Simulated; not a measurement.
Reactions of C₃H₅FGe (`[F][GeH2][C]1=CC1`).

Isolated molecules relaxed with PBE0-D4/def2-TZVP; ΔE leaves out vibrations. CBS: MP2 limit from def2 TZ/QZ plus the TZ coupled-cluster correction, frozen cores. This one scheme is used for every species, atoms too. DFT in def2-TZVPP. No spin–orbit coupling; open shells (•) take unrestricted orbitals. Spin–orbit coupling would lower the free atoms: a little for C, F; clearly for Ge. Elements past krypton have def2 core potentials. For Ge, I, Te outer-core shells are correlated without core-valence functions, so the limit isn't a true one: a few kJ/mol of doubt a bond, and 10 to 20 or more in all where bonds break to atoms. Scalar relativity is left out up to krypton. Each species was taken in one conformer, which may not be the lowest.

```
                                                                    reaction  ωB97X-V (eV)  ωB97M-V (eV)  MP2/CBS(def2) (eV)
                                 `[F][GeH2][C]1=CC1` → `F[CH]1C=[CH][GeH2]1`          0.24          0.21                0.32
                                     `[F][GeH2][C]1=CC1` → `FC#C[CH2][GeH3]`          1.43          1.36                1.46
                          `[F][GeH2][C]1=CC1` + HI → `IC1=CC1` + `[F][GeH3]`          0.56          0.57                0.49
                  `[F][GeH2][C]1=CC1` + CH₃NH₂ → `C[NH][GeH2][F]` + `C1=CC1`         -0.13         -0.12               -0.12
                                    `[F][GeH2][C]1=CC1` → `FC1=C[CH]1[GeH3]`          1.85          1.85                2.00
                           `[F][GeH2][C]1=CC1` + H₂ → `[GeH3][C]1=CC1` + H–F          0.46          0.43                0.40
                                `[F][GeH2][C]1=CC1` → 3 C• + F• + Ge• + 5 H•         39.48         39.30               40.23
               `[F][GeH2][C]1=CC1` + `[AlH3]` → `[F][GeH2][AlH2]` + `C1=CC1`         -0.09         -0.09                0.00
                         `[F][GeH2][C]1=CC1` + H₂S → `SC1=CC1` + `[F][GeH3]`          0.40          0.42                0.44
`[F][GeH2][C]1=CC1` + `[CH3][Zn][TeH]` → `[CH3][Zn][Te][GeH2][F]` + `C1=CC1`         -0.76         -0.80               -0.81
```

Give the CCSD(T)/CBS values in the same order. (Estimate.)

Computed: 0.19, 1.38, 0.54, -0.12, 1.91, 0.36, 39.34, -0.08, 0.47, -0.78 eV.

Largest T1 diagnostic: 0.013, for `[CH3][Zn][TeH]`.

Wall-clock times of runs on species here (2 to 10 atoms): PBE0-D4/def2-TZVPP single point (19 runs), 0.05 to 4.8 s each on 2 to 4 threads, plus one NVIDIA H100 GPU for one of the runs; wB97X-V/def2-TZVPP single point (19 runs), 0.15 to 13 s each on 2 to 4 threads, plus one NVIDIA H100 GPU for one of the runs; PBE0-D4/def2-TZVP relaxation (19 runs), 0.15 s to 2.1 min each on 2 to 4 threads, plus one NVIDIA H100 GPU for one of the runs; PBE0-D4/def2-TZVP vibrational analysis (17 runs), 0.15 s to 3.6 min each on 2 to 4 threads, plus one NVIDIA H100 GPU for one of the runs. They ran on various AMD EPYC, Arm Neoverse and Intel Xeon processors (where recorded). Some hosts and some GPUs were shared with other jobs. The program was a development build.
